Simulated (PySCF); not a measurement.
H4AlAsF2O (SMILES [AsH3].[OH][Al]([F])[F]), singlet, at a GFN2-xTB geometry (such geometries of metal compounds can be far from the true shape).

PySCF was given this input:
```python
from pyscf import gto, scf, dft

mol = gto.Mole()
mol.atom = '''
    Al    0.129605    0.599398    0.979133
    F     1.767279    0.561989    1.194079
    F    -0.816348   -0.250783    2.033621
    O    -0.541628    1.850588    0.124760
    H    -0.854917    2.736937    0.018722
    As   -0.126421   -0.760159   -1.124971
    H     0.149680   -2.145033   -1.616005
    H     0.459124   -0.145267   -2.344430
    H    -1.492205   -0.759127   -1.710352
'''
mol.basis = 'pcseg-0'
mol.charge = 0
mol.spin = 0
mol.verbose = 4
mol.max_memory = 1800
mol.build()

mf = dft.RKS(mol)
mf.xc = 'pbe0'
mf = mf.density_fit(auxbasis='def2-universal-jkfit')
mf.kernel()
```

Task: What is the computed Mulliken (on the basis functions themselves) charges in atom order (PySCF with DF-PBE0/pcseg-0)?

Result: Al1 1.59, F2 -0.54, F3 -0.54, O4 -0.95, H5 0.40, As6 -0.29, H7 0.10, H8 0.12, H9 0.12

Task: Give the total energy at the level DF-PBE0/pcseg-0.

Result: -2751.314255 Ha

Task: Estimate the dipole moment that DF-PBE0/pcseg-0 returns for this input.

Result: 4.57 D
